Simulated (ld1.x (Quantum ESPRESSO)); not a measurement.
**Logarithmic derivatives: holmium (Ho), PAW**

holmium (Ho), PAW, made with ld1.x (Quantum ESPRESSO) 7.5 (PW91, scalar-relativistic). Core [Kr] 4d10, reference 4f11 5s2 5p6 5d0 6s0 6p0 (charge +2). Waves: 5s (bound): rcut 1.65, rcutus 2.05 bohr; 6s (bound, empty): rcut 1.65, rcutus 2.05 bohr; 5p (bound): rcut 2.10, rcutus 2.80 bohr; 6p (bound, empty): rcut 2.10, rcutus 2.80 bohr; 5d (bound, empty): rcut 2.90, rcutus 3.50 bohr; 5d channel at 0.24 Ry: rcut 2.90, rcutus 3.50 bohr; 4f (bound): rcut 1.05, rcutus 1.25 bohr; 4f channel at -0.55 Ry: rcut 1.05, rcutus 1.25 bohr. Local part: all-electron potential smoothed inside 1.20 bohr (lloc = -1). Core correction: Bessel-smoothed model core inside 0.85 bohr. Augmentation charge: PSQ, radius 1.00 bohr.

The phase is arctan(r·u′/u) with u = r·R(r), unwrapped; energies in Ry, scanned from -7 to 5 Ry. A pole is an energy at which the radial function vanishes at the test radius. The pseudo phase is shifted by a multiple of π to meet the all-electron one at the reference energy, and phase errors are pseudo minus all-electron; the curves can meet again beyond the range given. Levels narrower than the energy grid can be missing from the lists of poles.

```json
{"channel": "s", "radius (bohr)": "3.82", "reference energy (Ry)": "-1.10", "poles, all-electron": "-4.75, -0.37, 3.77", "poles, pseudo": "-4.75, -0.37, 3.85", "unbroken range about the reference energy with phases within 0.05 rad": "below 1.4", "phase error 1 Ry above the reference energy (rad)": "+0.000"}
{"channel": "p", "radius (bohr)": "3.82", "reference energy (Ry)": "-0.77", "poles, all-electron": "-2.94, 0.46, 4.86", "poles, pseudo": "-2.94, -1.72, 0.05, 2.71", "unbroken range about the reference energy with phases within 0.05 rad": "-1.3 to -0.4", "phase error 1 Ry above the reference energy (rad)": "-0.146"}
{"channel": "d", "radius (bohr)": "3.82", "reference energy (Ry)": "-1.00", "poles, all-electron": "-0.80, 2.04", "poles, pseudo": "-0.80, 1.74, 4.02", "unbroken range about the reference energy with phases within 0.05 rad": "below 1.8", "phase error 1 Ry above the reference energy (rad)": "-0.001"}
{"channel": "f", "radius (bohr)": "3.82", "reference energy (Ry)": "-1.28", "poles, all-electron": "-1.26, 1.13, 4.46", "poles, pseudo": "-1.26, 1.13, 4.46", "unbroken range about the reference energy with phases within 0.05 rad": "the whole range", "phase error 1 Ry above the reference energy (rad)": "+0.000"}
```

Note: ghost state, extra bound levels that the all-electron valence spectrum of the same l lacks: s at -101.9 eV (p not tested). A true bound ghost makes a file unfit for plane-wave use. Its overlap operator is not positive definite in a basis up to 400 Ry (lowest eigenvalue p -0.75), so the file is unfit for use: the generalised eigenproblem breaks down once the basis is large enough, and its test numbers describe a broken file.

Phases in the s channel:

```json
{"E (Ry)": "-7.00", "all-electron": "1.460", "pseudo": "1.460"}
{"E (Ry)": "-6.48", "all-electron": "1.454", "pseudo": "1.454"}
{"E (Ry)": "-5.96", "all-electron": "1.448", "pseudo": "1.448"}
{"E (Ry)": "-5.44", "all-electron": "1.440", "pseudo": "1.440"}
{"E (Ry)": "-4.92", "all-electron": "1.429", "pseudo": "1.429"}
{"E (Ry)": "-4.40", "all-electron": "-1.721", "pseudo": "-1.721"}
{"E (Ry)": "-3.88", "all-electron": "-1.737", "pseudo": "-1.737"}
{"E (Ry)": "-3.36", "all-electron": "-1.759", "pseudo": "-1.759"}
{"E (Ry)": "-2.84", "all-electron": "-1.792", "pseudo": "-1.792"}
{"E (Ry)": "-2.32", "all-electron": "-1.852", "pseudo": "-1.852"}
{"E (Ry)": "-1.80", "all-electron": "-2.005", "pseudo": "-2.005"}
{"E (Ry)": "-1.28", "all-electron": "-3.116", "pseudo": "-3.116"}
{"E (Ry)": "-0.76", "all-electron": "-4.547", "pseudo": "-4.547"}
{"E (Ry)": "-0.24", "all-electron": "-4.745", "pseudo": "-4.745"}
{"E (Ry)": "0.28", "all-electron": "-4.858", "pseudo": "-4.857"}
{"E (Ry)": "0.80", "all-electron": "-5.022", "pseudo": "-5.019"}
{"E (Ry)": "1.32", "all-electron": "-5.742", "pseudo": "-5.705"}
{"E (Ry)": "1.84", "all-electron": "-7.401", "pseudo": "-7.382"}
{"E (Ry)": "2.36", "all-electron": "-7.681", "pseudo": "-7.674"}
{"E (Ry)": "2.88", "all-electron": "-7.774", "pseudo": "-7.769"}
{"E (Ry)": "3.40", "all-electron": "-7.826", "pseudo": "-7.821"}
{"E (Ry)": "3.92", "all-electron": "-7.864", "pseudo": "-7.859"}
{"E (Ry)": "4.44", "all-electron": "-7.899", "pseudo": "-7.892"}
{"E (Ry)": "4.96", "all-electron": "-7.940", "pseudo": "-7.928"}
```

Cost: the calculation behind this took 2.4 s of wall time on one thread (processor not recorded).
